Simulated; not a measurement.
Relaxation path of CH12Si4 (intended: SMILES C[Si]([SiH3])([SiH3])[SiH3]) (H9 moved onto Si5). Calculation: PBE0/def2-TZVP, restricted.

SMILES: [SiH3][Si]([SiH3])(C)[SiH3]
```xyz
17

C     -0.2516    -0.0943     1.8016
Si    -0.0755     0.1655    -0.0375
Si    -0.0794     2.3499    -0.4886
Si    -1.7779    -0.8106    -1.0977
Si     1.8428    -0.7301    -0.7396
H     -1.2063     0.3521     2.1477
H     -0.2493    -1.1813     2.0228
H      0.5963     0.3922     2.3260
H      1.1657    -0.5309     0.5499
H     -1.3464     2.9374    -0.0293
H      1.0461     2.9905     0.2073
H     -3.0409    -0.2156    -0.6370
H     -1.7707    -2.2509    -0.8029
H     -1.6303    -0.6005    -2.5453
H      1.8414    -2.1706    -0.4456
H      2.9638    -0.0822    -0.0431
H      1.9724    -0.5204    -2.1889
```
Charge 0, spin multiplicity 1.

Energy above the end point at the optimiser's evaluations (trial steps that it rejected included):

```tsv
evaluation	kcal/mol
1	74.78
2	48.39
3	32.10
5	14.33
6	8.62
7	4.72
8	2.46
9	1.45
10	0.83
12	0.57
13	0.47
14	0.39
15	0.30
16	0.24
17	0.19
19	0.13
20	0.09
21	0.05
22	0.06
23	0.03
24	0.02
26	0.01
27	0.00
28	0.00
29	0.00
30	0.00
31	0.00
33	0.00
34	0.00
35	0.00
```

Distances along the way (Å):

| evaluation | H7–H9 | Si2–Si5 | Si3–H9 | Si2–H10 |
|---|---|---|---|---|
| 1 | 2.14 | 2.23 | 3.31 | 3.05 |
| 7 | 2.53 | 3.08 | 3.64 | 1.78 |
| 14 | 2.86 | 3.81 | 4.29 | 1.66 |
| 21 | 2.91 | 3.82 | 4.25 | 1.66 |
| 28 | 2.94 | 3.80 | 4.23 | 1.66 |
| 35 | 2.93 | 3.81 | 4.21 | 1.66 |

Outcome: it ends as a complex of CH8Si3 + H4Si (closest contact H7···H9 2.9 Å); very flat minimum (lowest mode 16 cm⁻¹; its symmetry is not resolved) (C1). Distances between the pieces and their soft modes are only loosely converged. Another start of this set ends 54.5 kcal/mol lower at this level (the intended structure, SMILES C[Si]([SiH3])([SiH3])[SiH3]; C3v).
